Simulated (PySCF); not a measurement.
Unknown compound

The spectra below were simulated for a compound C5H12N2Si.

1H NMR (400 MHz, computed): δ 4.84 (s, 3H), 3.57 (m, 2H), 2.82 (m, 2H), 2.38 (q, 2H), 1.09 (t, 3H).

13C{1H} NMR (computed): δ 151.3 (C), 50.1 (CH2), 36.3 (CH2), 27.9 (CH2), 15.4 (CH3).

PySCF calculation with structure optimised with GFN2-xTB and shielding tensors at PBE0/pcSseg-1 (GIAO); gas phase, fast rotation and ring inversion assumed for equivalent nuclei, one conformer, relativity neglected.

Shifts are taken against calculated references (same method and geometry level): TMS for 1H and 13C.

Q: What is the structure?

A: 
1. The formula gives 2 degrees of unsaturation (1 ring in the answer).
2. 5 carbon signals for 5 carbons: no two carbons are equivalent.
3. Carbon types of the structure: 1 × C, 3 × CH2, 1 × CH3, leaving 3 H on heteroatoms.
4. δC 151.3: C=N carbon.
5. δC 50.1: sp3 CH2 bonded to N; the inductive effect lowers its shielding.
6. δC 36.3: sp3 CH2 in a ring; saturated and bonded to C and H only.
7. δC 27.9: sp3 CH2; saturated and bonded to C and H only.
8. δC 15.4: methyl carbon; a saturated carbon with 1 carbon neighbour and no heteroatom attached.
9. δH 3.57: hydrogen on an sp3 CH2 bonded to N; its carbon carries N, an electronegative neighbour.
10. δH 1.09: hydrogen on a methyl carbon.

These data were computed for `CCC1=NN([SiH3])CC1`.

This is the structure that produced the data.

Shifts are as computed. Against solution values, carbons near 30 ppm lie about +3 ppm off and those near 130 ppm about +5 ppm. Of 1211 compounds with measured shifts, 218 miss one by over three times the rms of a fit or turn the order of signals round; such compounds aren't used in these exercises. Multiplicities follow the n + 1 count of equivalent neighbours, as no J values were calculated; m marks all less simple cases, F and P coupling included.

Time and hardware: the PBE0/pcSseg-1 NMR shielding run behind this (20 atoms in its input) took 1.7 min (wall time) on one thread (processor not recorded).
